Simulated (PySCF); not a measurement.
fluoronium with 1 HF (F₂H₃), SMILES F.[FH2+] (of its parts, which are bonded in the computed structure), charge +1, multiplicity 1. Atoms are numbered in the order given.

```xyz
5

F      0.1098    -1.1471     0.0000
H     -0.6766    -1.6747     0.0000
H      0.0000     0.0000     0.0000
F     -0.1098     1.1471     0.0000
H      0.6766     1.6747     0.0000
```
Charge +1, spin multiplicity 1.

Coordinates come from a ωB97X-D3(BJ)/def2-TZVP optimisation.

Level of theory: PySCF with TDA-PBE/def2-TZVPD.

Vertical excitations. The molecule is in vacuum. State labels are in the subgroup C2h.

```csv
state,symmetry,energy (eV),λ (nm),f,main pairs
S1,Bg,11.23,110,0.000,HOMO→LUMO 99 %
S2,Au,11.67,106,0.023,HOMO−2→LUMO 94 %
S3,Bu,11.88,104,0.112,HOMO−1→LUMO 98 %
S4,Au,12.29,101,0.027,HOMO→LUMO+1 94 %
S5,Ag,12.68,98,0.000,HOMO−1→LUMO+1 94 %
S6,Bg,12.71,98,0.000,HOMO−2→LUMO+1 99 %
S7,Ag,13.09,95,0.000,HOMO−3→LUMO 93 %
S8,Bu,14.11,88,0.047,HOMO−3→LUMO+1 96 %
S9,Au,15.28,81,0.004,HOMO→LUMO+2 100 %
S10,Bg,15.41,80,0.000,HOMO→LUMO+4 99 %
T1,Bg,10.80,115,0,HOMO→LUMO 99 %
T2,Bu,11.21,111,0,HOMO−1→LUMO 99 %
T3,Au,11.23,110,0,HOMO−2→LUMO 95 %
T4,Au,11.97,104,0,HOMO→LUMO+1 95 %
```
Triplets are in the Tamm–Dancoff approximation.
